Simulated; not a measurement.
Species: Ra. Configuration: [Rn] 7s2. Method: scalar-relativistic Kohn-Sham, Slater X-alpha with alpha = 0.733, spin-unpolarised, spherical densities, point nucleus; computed with a radial shooting solver on a logarithmic mesh with Libxc functionals.

Radial electron density D(r) = 4 pi r^2 rho(r):

r (bohr),D(r) (e/bohr)
0.003386,74.60
0.003973,85.81
0.004662,96.96
0.005471,107.3
0.006472,116.5
0.007595,122.5
0.008913,125.3
0.01046,124.6
0.01237,120.6
0.01452,115.4
0.01704,111.3
0.02,111.3
0.02347,117.8
0.02776,131.9
0.03257,149.2
0.03823,164.4
0.04486,170.7
0.05307,164.3
0.06227,149.6
0.07308,136.8
0.08576,136.2
0.1014,149.3
0.119,161.7
0.1397,157.6
0.1639,133.8
0.1939,105.7
0.2276,96.67
0.2671,106.2
0.3134,114.3
0.3708,102.3
0.4351,75.36
0.5106,50.74
0.5992,38.38
0.7031,34.17
0.8318,29.51
0.9761,22.36
1.145,15.32
1.344,10.70
1.59,8.026
1.866,6.154
2.19,4.305
2.57,2.676
3.04,1.532
3.567,0.9669
4.186,0.6881
4.912,0.4978
5.811,0.3141
6.819,0.1673
8.003,0.07105
9.391,0.02341
11.11,0.005398
13.04,0.0009741
15.3,0.0001249

D(r) has 4 maxima, at r = 0.00935, 0.0449, 0.125, 0.313 bohr, and minima at 0.0185, 0.0798, 0.224 bohr, inside which lie 1.85, 10.91, 30.13 electrons.

The calculation behind this took 0.17 s of wall time on one thread (processor not recorded).
